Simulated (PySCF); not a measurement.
Bonds: Cd1-N2, Cd1-N6, Cd1-N17, Cd1-N21, N2-C3, C3-C4, C4-C5, C5-N6, N17-C18, C18-C19, C19-C20, C20-N21. N2 carries H7, H8; C3 carries H9, H10; C4 carries H11, H12; C5 carries H13, H14; N6 carries H15, H16; N17 carries H22, H23; C18 carries H24, H25; C19 carries H26, H27; C20 carries H28, H29; N21 carries H30, H31.

Total charge +2.

Geometry: PBE0-D3(BJ)/def2-SVP; GIAO shifts from PySCF 2.14, gas phase, scalar relativity only through the core potential, averaged over equivalent atoms.

At PBE0/pcSseg-1 (def2-TZVP on Cd) (310 basis functions, 2.2 min wall time on 1 thread of an Arm Neoverse V2, shared host):
```json
{"atoms": "N2/N6/N17/N21", "δ (ppm)": "40.7"}
{"atoms": "C3/C5/C18/C20", "δ (ppm)": "50.1"}
{"atoms": "C4/C19", "δ (ppm)": "30.4"}
{"atoms": "H9/H10/H13/H14/H24/H25/H28/H29", "δ (ppm)": "3.45"}
{"atoms": "H7/H8/H15/H16/H22/H23/H30/H31", "δ (ppm)": "2.29"}
{"atoms": "H11/H12/H26/H27", "δ (ppm)": "2.21"}
```

δ = σ(ref) − σ, references computed at the same level: ¹⁵N (σ = 265.67 ppm) vs NH3; ¹³C (σ = 184.41 ppm) and ¹H (σ = 31.27 ppm) against TMS.

What do these become at B3LYP/pcSseg-1 (def2-TZVP on Cd)?

## Answers


```
                         atoms  δ at B3LYP/pcSseg-1 (def2-TZVP on Cd)  change
                 N2/N6/N17/N21                                   45.5    +4.8
                 C3/C5/C18/C20                                   52.1    +2.0
                        C4/C19                                   32.0    +1.6
H9/H10/H13/H14/H24/H25/H28/H29                                   3.47   +0.02
 H7/H8/H15/H16/H22/H23/H30/H31                                   2.34   +0.05
               H11/H12/H26/H27                                   2.22   +0.01
```

Chemical shifts δ = σref − σ; ¹⁵N (σ = 263.54 ppm) against NH3; TMS for ¹³C (σ = 179.24 ppm) and ¹H (σ = 31.38 ppm), all at this level.

The largest change is at N2/N6/N17/N21 (nitrogen bonded to C, Cd, 2 H). Cost: 310 basis functions, 110 s wall time on 1 thread of an Arm Neoverse V2, shared host.

Cd is described by an effective core potential, so it has no shielding of its own here; spin–orbit effects on the atoms bonded to it, which can be large, are absent, and the values of these neighbours are rough. Experimental scales use liquid or dissolved standards, which lie at an offset from isolated NH3 (liquid NH3: subtract about 20 ppm).
